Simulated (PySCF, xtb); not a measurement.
Precursor series Zn NH2-N(CH3)2. Gas-phase values, no solvent. One relaxed conformer stands for each flexible species; it need not be the lowest.

Quantity: redistribution energy (mixed species minus the weighted end members), in eV.

Level 1: B3LYP/3-21G // PBE-D3(BJ)/def2-SVP (PySCF)
Level 2: PBE/6-31G* (LANL2DZ on Zn) // PBE-D3(BJ)/def2-SVP (PySCF)
Level 3: SVWN5/6-31G* (LANL2DZ on Zn) // PBE-D3(BJ)/def2-SVP (PySCF)
Level 4: GFN2-xTB (xtb)

```json
[
 {"species": "1 of 2 NH2 replaced by N(CH3)2: [Zn(NH2)(N(CH3)2)]", "level 2": "-0.011", "level 3": "-0.010", "level 4": "0.024"}
]
```

### Question
What does level 1 give for each?

### Answer

- 1 of 2 NH2 replaced by N(CH3)2: [Zn(NH2)(N(CH3)2)]: -0.007
